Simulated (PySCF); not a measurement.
**3-Hydroxypyridine: calculation and literature**

Atoms are numbered as in `[OH:1][c:2]1[cH:3][cH:4][cH:5][n:6][cH:7]1`; H(Xn) means a hydrogen on atom n.

Published estimates (parent shift plus substituent increments) and measurements: δ 13C C2 155.0; C5 141.2; C7 139.1; C4 124.9; C3 123.5 ppm (estimated from measurements, as parent shift plus tabulated substituent increment; solution, not stated per compound (mostly CDCl3 or CCl4); Pretsch, Buehlmann, Badertscher, Structure Determination of Organic Compounds, 4th ed. (2009)).

Computational details: GFN2-xTB geometry, NMR shieldings at PBE0/pcSseg-1/GIAO, in PySCF (relativity neglected, gas phase, one conformer).

(1) How close does the calculation come?

(2) How far are the unscaled 13C shifts from the references?

## Answers

(1) 
Reference values: estimated from measurements, as parent shift plus tabulated substituent increment (solution, not stated per compound (mostly CDCl3 or CCl4); Pretsch, Buehlmann, Badertscher, Structure Determination of Organic Compounds, 4th ed. (2009)).
```
atoms  quantity  reference  computed  computed, scaled
   C2     δ 13C      155.0     159.3             153.6
   C5     δ 13C      141.2     147.5             142.1
   C7     δ 13C      139.1     140.5             135.2
   C4     δ 13C      124.9     129.1             124.1
   C3     δ 13C      123.5     126.7             121.7
```

Computed shifts are σ(ref) − σ with the named reference compound (TMS for H and C) calculated as an isolated molecule at the same level. The measured values may be among those fitted. Expected solution values come from regression of measured δ (H and C: mostly CDCl3, vs TMS) on computed σ: 13C (scatter 2.1 ppm rms, 2.3 ppm with the 2 outliers that the fit left out). Occasional misses reach two or three times the rms, and more in compound classes unlike the fitted ones.

(2) Mean signed difference +3.88 ppm, mean absolute 3.88 ppm over 5 comparisons; the largest is +6.3 ppm at C5 (aromatic CH next to a ring nitrogen).

The PBE0/pcSseg-1 NMR shielding run behind this (12 atoms in its input) took 14 s on one thread (processor not recorded).
